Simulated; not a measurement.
Reactions of GaH₃O₂ (`[OH][GaH][OH]`).

Isolated molecules relaxed with PBE0-D4/def2-TZVP; ΔE leaves out vibrations. CBS: MP2 limit from def2 TZ/QZ plus the TZ coupled-cluster correction, frozen cores. This one scheme is used for every species, atoms too. Functionals use def2-TZVPP. B3LYP here is the variant with VWN-RPA as its local correlation; programs differ in this. Open shells (•) are unrestricted, without spin–orbit coupling. For Ga outer-core shells are correlated without core-valence functions, so the limit isn't a true one: a few kJ/mol of doubt a bond, and 10 to 20 or more in all where bonds break to atoms. Scalar relativity is left out up to krypton. One conformer a species, not always the lowest. Close contacts that the SMILES don't draw, and that count in the energies: Cl···B 2.10 Å in `B[CH](Cl)[GaH][OH]`.

```tsv
reaction	B3LYP-D4 (kcal/mol)	CCSD(T)/CBS(def2) (kcal/mol)
`[OH][GaH][OH]` + `BCCl` → `B[CH](Cl)[GaH][OH]` + H₂O	16.9	14.2
`[OH][GaH][OH]` + H• → `[OH][Ga][OH]`• + H₂	-27.1	-22.2
`[OH][GaH][OH]` + `O[SiH2][SiH2]F` → `[OH][GaH][SiH2]F` + `O[SiH2]O`	-17.2	-16.7
`[OH][GaH][OH]` + `F[SiH3]` → `[OH][GaH][SiH2]F` + H₂O	13.0	13.8
`[OH][GaH][OH]` + `C=NC[SiH3]` → `C=N[CH2][GaH][OH]` + `O[SiH3]`	-4.9	-4.9
`[OH][GaH][OH]` + `[OH]`• → `[OH][Ga][OH]`• + H₂O	-39.1	-38.7
`[OH][GaH][OH]` + `C#CCOC` → `C[O][Ga]([OH])[OH]` + `C#CC`	-30.8	-32.1
`[OH][GaH][OH]` + `FCC(F)(F)C(F)(F)C(F)F` → `[OH][Ga]([OH])[CH2]F` + `FC(F)C(F)(F)C(F)F`	-1.6	-1.0
`[OH][GaH][OH]` + H₂ → `[OH][GaH2]` + H₂O	10.9	11.2
`[OH][GaH][OH]` + `O[SiH2]OCS` → `[OH][GaH][SH]` + `OCO[SiH2]O`	-5.1	-4.6
```

Largest T1 diagnostic: 0.017, for `[OH][Ga][OH]`•.

Wall-clock times of runs on species here (2 to 14 atoms): PBE0-D4/def2-TZVPP single point (24 runs), 0.05 to 8 s each on 2 to 4 threads, plus one NVIDIA H100 GPU for 2 of the runs; PBE0-D4/def2-TZVP vibrational analysis (18 runs), 0.15 s to 3.3 min each on 2 to 4 threads, plus one NVIDIA H100 GPU for 2 of the runs. They ran on various AMD EPYC and Arm Neoverse processors (where recorded). Some hosts and some GPUs were shared, and the program was a development build.
